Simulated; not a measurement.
Consider the ligand exchange at the Si–C bond: `NC(N)(O)[SiH3]` + `[NH2][SbH][OH]` → `[OH][SbH][NH][SiH3]` + `NC(N)O`.

Gas-phase electronic energies from the program, PBE0-D4/def2-TZVP geometries. CBS: MP2 limit from def2 TZ/QZ plus the TZ coupled-cluster correction, frozen cores. DFT in def2-TZVPP. B3LYP here is the variant with VWN-RPA as its local correlation; programs differ in this. def2 core potentials past Kr. For Sb outer-core shells are correlated without core-valence functions, which leaves a few kJ/mol of doubt a bond. One conformer a species, not always the lowest.

```
             level  ΔE (kJ/mol)  difference from CCSD(T)/CBS
         r2SCAN-D4        -87.1                          7.1
           PBE0-D4        -87.1                          7.1
          B3LYP-D4        -91.4                          2.8
           ωB97X-V        -91.3                          2.9
           ωB97M-V        -90.6                          3.6
              PBE0        -87.7                          6.5
     HF/def2-TZVPP       -114.2                        -20.0
CCSD(T)/def2-TZVPP        -95.9                         -1.7
     HF/def2-QZVPP       -115.2                        -21.0
      HF/CBS(def2)       -115.3                        -21.1
       CCSD(T)/CBS        -94.2                            0
```

Largest T1 diagnostic among the species: 0.014.

In def2-TZVPP, CCSD(T) changes the Hartree–Fock value by +18.3 kJ/mol (the triples alone add +3.3 kJ/mol) and MP2 changes it by +14.7 kJ/mol. From PBE to PBE0 (25 % exact exchange), in def2-TZVPP and without D4, ΔE moves by −8.8 kJ/mol.

CCSD(T)/CBS has its own doubt, a few kJ/mol and more with outer-core shells, so smaller differences from it don't rank the levels.

Wall-clock times of runs on species here (7 to 13 atoms): PBE0-D4/def2-TZVPP single point (4 runs), 2.1 to 4.9 s each; r2SCAN-D4/def2-TZVPP single point (4 runs), 3.3 to 8 s each; wB97X-V/def2-TZVPP single point (4 runs), 4.7 to 13 s each; wB97M-V/def2-TZVPP single point (4 runs), 6.5 to 19 s each; PBE0-D4/def2-TZVP relaxation (4 runs), 18 to 55 s each; CCSD(T)/def2-TZVPP single point (4 runs), 63 s to 4.9 min each. They ran on 2 to 4 threads of various AMD EPYC and Arm Neoverse processors. The hosts were shared, so the times are rough. The program was a development build.
